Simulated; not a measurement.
Question: Species: Fm III. Configuration: [Rn] 5f12. Method: scalar-relativistic Kohn-Sham, r2SCAN, spin-unpolarised, spherical densities, finite nucleus; meta-GGA in the generalised Kohn-Sham scheme; Fermi nuclear charge, rms radius 5.89 fm (estimated from 0.836 A^(1/3) + 0.57 fm); computed with a radial shooting solver on a logarithmic mesh with Libxc functionals. Some entries of the table are withheld. Estimate them.

orbital,occ.,eigenvalue (eV),<r^2> (bohr^2)
1s,2,-142725.6,0.0002050
2s,2,-27630.53,0.003025
2p,6,-22209.95,0.002845
3s,2,-7183.876,0.01941
3p,6,-5703.322,0.02160
3d,10,-4577.436,(1)
4s,2,-1934.413,(2)
4p,6,-1451.232,0.1051
4d,10,-1020.013,0.1138
4f,14,-584.5971,0.1078
5s,2,-455.6033,0.3615
5p,6,-301.6683,0.4659
5d,10,-153.8129,0.6288
6s,2,-75.8590,1.771
6p,6,-40.3968,2.850
5f,12,-19.6149,1.507

Answer: 
(1) 3d <r^2> (bohr^2): 0.01816
(2) 4s <r^2> (bohr^2): 0.08797

Cost: the run behind this took 0.16 s of wall time on one thread (processor not recorded).
